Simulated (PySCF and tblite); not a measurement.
Values are calculated unless marked as measured or tabulated.
5 regioisomers of C5H3BrO2S:

```
isomer                                                    SMILES
     A  [O:1]=[c:2]1[cH:3][c:4]([SH:5])[cH:6][c:7]([Br:8])[o:9]1
     B    [O:1]=[c:2]1[o:3][cH:4][cH:5][c:6]([SH:7])[c:8]1[Br:9]
     C  [O:1]=[c:2]1[cH:3][c:4]([SH:5])[c:6]([Br:7])[cH:8][o:9]1
     D  [O:1]=[c:2]1[cH:3][c:4]([Br:5])[cH:6][c:7]([SH:8])[o:9]1
     E    [O:1]=[c:2]1[o:3][c:4]([Br:5])[cH:6][cH:7][c:8]1[SH:9]
```

Each isomer is a Boltzmann average at 298.15 K over at most 2 conformers: GFN2-xTB geometries, energies PBE0/pcSseg-1 (D3(BJ) added where defined), GFN2-xTB thermal terms. Programs: PySCF with density fitting and tblite.

Problem. Rank the isomers by free energy at 298.15 K.

Solution. 
```tsv
isomer	ΔG (kcal/mol)	ΔE, lowest conformer	conformers	largest weight %	rms dipole (D)
D	0.0	0.0	2	92	3.26
A	0.9	1.1	2	66	4.44
B	1.1	0.8	2	83	4.66
E	2.1	1.5	1	100	3.36
C	2.7	2.8	2	55	3.92
```

The minima are those of GFN2-xTB; planar forms about aryl–S or allylic bonds may be saddles in DFT. The search found a single conformer for at least one isomer; other rotamers may be missing.

Run time: the calculation behind this (12 atoms in its input) took 7.9 min of wall time on one thread of Arm Neoverse V1, with a peak memory of 1.1 GiB. The host was shared with other jobs, which can slow a run.
